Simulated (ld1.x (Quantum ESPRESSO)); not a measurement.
## Logarithmic derivatives: Ga, PAW

```json
{
  "Element": "gallium",
  "Generator": "ld1.x (Quantum ESPRESSO) 7.5",
  "Type": "PAW",
  "Functional": "PBE",
  "Relativity": "scalar-relativistic",
  "Frozen core": "[Ne]",
  "Valence charge": "21",
  "Reference configuration": "3s2 3p6 3d10 4s2 4p1",
  "Partial waves": "3s (bound): rcut 0.90, rcutus 0.95 bohr; 4s (bound): rcut 0.90, rcutus 0.95 bohr; 3p (bound): rcut 1.05, rcutus 1.10 bohr; 4p (bound): rcut 1.05, rcutus 1.10 bohr; 3d (bound): rcut 0.50, rcutus 0.60 bohr; 3d channel at 0.8 Ry: rcut 0.50, rcutus 0.60 bohr",
  "Local potential": "all-electron potential smoothed inside 0.85 bohr (lloc = -1)",
  "Core correction": "Bessel-smoothed model core inside 0.30 bohr",
  "Augmentation charge": "PSQ, inside the norm-conserving radii"
}
```

The phase is arctan(r·u′/u) with u = r·R(r), unwrapped; energies in Ry, scanned from -13 to 5 Ry. A pole is an energy at which the radial function vanishes at the test radius. The pseudo phase is shifted by a multiple of π to meet the all-electron one at the reference energy, and phase errors are pseudo minus all-electron; the curves can meet again beyond the range given. Levels narrower than the energy grid can be missing from the lists of poles.

| channel | radius (bohr) | reference energy (Ry) | poles, all-electron | poles, pseudo | unbroken range about the reference energy with phases within 0.05 rad | phase error 1 Ry above the reference energy (rad) |
| --- | --- | --- | --- | --- | --- | --- |
| s | 1.20 | -0.66 | -9.85 | -9.85 | the whole range | +0.000 |
| p | 1.20 | -0.19 | -5.97 | -9.26, -6.01 | -7.9 to 4.2 | -0.001 |
| d | 1.20 | -1.41 | 0.34 | 0.35 | the whole range | +0.000 |

The ghost test of this file was not conclusive. Its overlap operator is not positive definite in a basis up to 400 Ry (lowest eigenvalue s -0.50, p -1.26), so the file is unfit for use: the generalised eigenproblem breaks down once the basis is large enough, and its test numbers describe a broken file.

Phases in the p channel:

```json
{"E (Ry)": "-13.00", "all-electron": "1.265", "pseudo": "4.441"}
{"E (Ry)": "-12.04", "all-electron": "1.233", "pseudo": "4.423"}
{"E (Ry)": "-11.08", "all-electron": "1.183", "pseudo": "4.407"}
{"E (Ry)": "-10.12", "all-electron": "1.095", "pseudo": "4.447"}
{"E (Ry)": "-9.16", "all-electron": "0.880", "pseudo": "0.213"}
{"E (Ry)": "-8.20", "all-electron": "-0.010", "pseudo": "-0.159"}
{"E (Ry)": "-7.24", "all-electron": "-1.230", "pseudo": "-1.230"}
{"E (Ry)": "-6.28", "all-electron": "-1.525", "pseudo": "-1.530"}
{"E (Ry)": "-5.32", "all-electron": "-1.637", "pseudo": "-1.643"}
{"E (Ry)": "-4.36", "all-electron": "-1.701", "pseudo": "-1.706"}
{"E (Ry)": "-3.40", "all-electron": "-1.747", "pseudo": "-1.750"}
{"E (Ry)": "-2.44", "all-electron": "-1.786", "pseudo": "-1.788"}
{"E (Ry)": "-1.48", "all-electron": "-1.822", "pseudo": "-1.823"}
{"E (Ry)": "-0.52", "all-electron": "-1.860", "pseudo": "-1.860"}
{"E (Ry)": "0.44", "all-electron": "-1.903", "pseudo": "-1.903"}
{"E (Ry)": "1.40", "all-electron": "-1.952", "pseudo": "-1.955"}
{"E (Ry)": "2.36", "all-electron": "-2.015", "pseudo": "-2.022"}
{"E (Ry)": "3.32", "all-electron": "-2.097", "pseudo": "-2.118"}
{"E (Ry)": "4.28", "all-electron": "-2.211", "pseudo": "-2.264"}
```

The calculation behind this took 2.1 s of wall time on one thread (processor not recorded).
